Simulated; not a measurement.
Trend from Db2+ to Hs2+: ionisation energy by Delta-SCF between NIST ground configurations, and size. Method: scalar-relativistic Kohn-Sham, SCAN, spin-polarised, spherical densities, finite nucleus; open shells are filled with parallel spins first (spin-orbit coupling, left out, can overturn this in heavy ions); meta-GGA in the generalised Kohn-Sham scheme; Fermi nuclear charge, rms radius of each element as measured or else 0.836 A^(1/3) + 0.57 fm; computed with a radial shooting solver on a logarithmic mesh with Libxc functionals.

| species | configuration | IE (eV) | NIST (eV) | kind | -e(HOMO) (eV) | outermost | <r> outermost (bohr) |
|---|---|---|---|---|---|---|---|
| Db2+ | [Rn] 5f14 6d2 7s1 | 25.653 | 23 | theory | 19.871 (6d) | 7s | 2.70 |
| Sg2+ | [Rn] 5f14 6d3 7s1 | 27.096 | 25.8 | semi-emp. | 21.410 (6d) | 7s | 2.64 |
| Bh2+ | [Rn] 5f14 6d4 7s1 | 28.290 | 26.7 | semi-emp. | 22.989 (6d) | 7s | 2.56 |
| Hs2+ | [Rn] 5f14 6d5 7s1 | 30.023 | 29.3 | semi-emp. | 24.645 (6d) | 7s | 2.47 |

Reference values: NIST Atomic Spectra Database (exp. = measured, semi-emp. = semi-empirical, theory = theoretical value adopted there). Open shells are spherical and high-spin; term and fine-structure splittings are not resolved. Spin-orbit splitting is averaged out at the scalar-relativistic level.

Time and hardware: 8 timed runs behind this needed 0.33 to 0.36 s of wall time each (median 0.34 s), on one thread (processor not recorded).
